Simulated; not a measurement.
Species: Mt. Configuration: [Hg] 5f14 6p(1/2: 2, 3/2: 4) 6d7 7s2 (a chosen configuration; the ground configuration is not known). Calculated with a radial shooting solver on a logarithmic mesh with Libxc functionals: Dirac Kohn-Sham, PBEsol, spin-unpolarised, spherical densities, finite nucleus; open shells fill j = l - 1/2 first; Fermi nuclear charge, rms radius 6.02 fm (estimated from 0.836 A^(1/3) + 0.57 fm).

Unscreened Slater integrals over Kohn-Sham orbitals (eV). Large and small components are both included.

\begin{tabular}{lr}
integral & value \\ \hline
F0(6d5/2,6d5/2) & 11.890 \\
F2(6d5/2,6d5/2) & 6.1131 \\
F4(6d5/2,6d5/2) & 4.0149 \\
F0(6d5/2,6d3/2) & 12.422 \\
F2(6d5/2,6d3/2) & 6.3904 \\
G2(6d5/2,6d3/2) & 6.3542 \\
G4(6d5/2,6d3/2) & 4.1888 \\
F0(6d5/2,7s1/2) & 10.076 \\
G2(6d5/2,7s1/2) & 3.9231 \\
F0(6d5/2,6p3/2) & 14.101 \\
F2(6d5/2,6p3/2) & 6.6453 \\
G1(6d5/2,6p3/2) & 7.4371 \\
G3(6d5/2,6p3/2) & 4.6329 \\
F0(6d3/2,6d3/2) & 13.033 \\
F2(6d3/2,6d3/2) & 6.7728 \\
F0(6d3/2,7s1/2) & 10.361 \\
G2(6d3/2,7s1/2) & 3.5335 \\
F0(6d3/2,6p3/2) & 15.024 \\
F2(6d3/2,6p3/2) & 7.4333 \\
G1(6d3/2,6p3/2) & 8.8007 \\
G3(6d3/2,6p3/2) & 5.4775 \\
F0(7s1/2,7s1/2) & 9.0981 \\
F0(7s1/2,6p3/2) & 11.128 \\
G1(7s1/2,6p3/2) & 1.5173 \\
F0(6p3/2,6p3/2) & 18.408 \\
F2(6p3/2,6p3/2) & 10.063 \\
\end{tabular}

Time and hardware: the calculation behind this needed 0.28 s (wall time) on one thread (processor not recorded).
